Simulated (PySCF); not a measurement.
Structure problem from calculated spectra and properties.

Formula: C3H2F4.

- UV, first state: lowest singlet excitation: 7.58 eV (163 nm, f = 0.361) [TDDFT wB97X-D/def2-SVPD]
- NMR, other nuclei: isotropic shieldings of nuclei other than C and H, by class: 259 (3 F), 293 (1 F) ppm [GIAO PBE0/pcSseg-1]
- Rotational structure: rotational constants A, B, C: 3.737, 2.426, 1.977 GHz [GFN2-xTB]
- Polarisability: 40.6 au [wB97X-D/def2-SVPD]
- Triplet: lowest triplet excitation (Tamm–Dancoff): 4.49 eV [TDA wB97X-D/def2-SVPD]
- Dipole: 2.37 D [wB97X-D/def2-SVPD]
- 13C NMR: chemical shifts (computed TMS as zero) by class: 164.9 (1 C), 127.8 (1 C), 104.5 (1 C) ppm [GIAO PBE0/pcSseg-1]

Gas-phase values; electronic properties from PySCF, density fitting. Levels stand in brackets. Isolated species at its GFN2-xTB geometry, gas phase. Each NMR value is the plain mean over a class of atoms that symmetry, rotation or inversion makes alike.

Question: What is the compound? Reason from the data.

Answer: Numbering: `[CH2:1]=[C:2]([F:3])[C:4]([F:5])([F:6])[F:7]`. Its formula, C3H2F4, gives 1 degree of unsaturation: 0 rings and 1 π bond in the structure found. 3 carbons fall into 3 classes; from least to most shielded: vinylic C–F carbon [C2] (164.9 ppm), CF3 carbon [C4] (127.8 ppm), terminal =CH2 carbon [C1] (104.5 ppm). The other shieldings belong to: 259 ppm, fluorine of a CF3 group [F5/F6/F7]; 293 ppm, vinyl fluorine [F3]. The optimised geometry has point group Cs and is an asymmetric top. Structure: 2,3,3,3-tetrafluoropropene (`C=C(F)C(F)(F)F`). The assignments are read from this structure; whether some other isomer fits the data as well wasn't checked.

The values belong to the conformer `[CH2:1]=[C:2]([F:3])[C:4]([F:5])([F:6])[F:7]`: C1–C2–C4–F5 -120°.

Wall time of the runs with 9 atoms in the input: PBE0/pcSseg-1 NMR shielding, 9.3 s; TDDFT wB97X-D/def2-SVPD, 30 s. They ran on one thread (processor not recorded). This isn't a like-for-like benchmark.
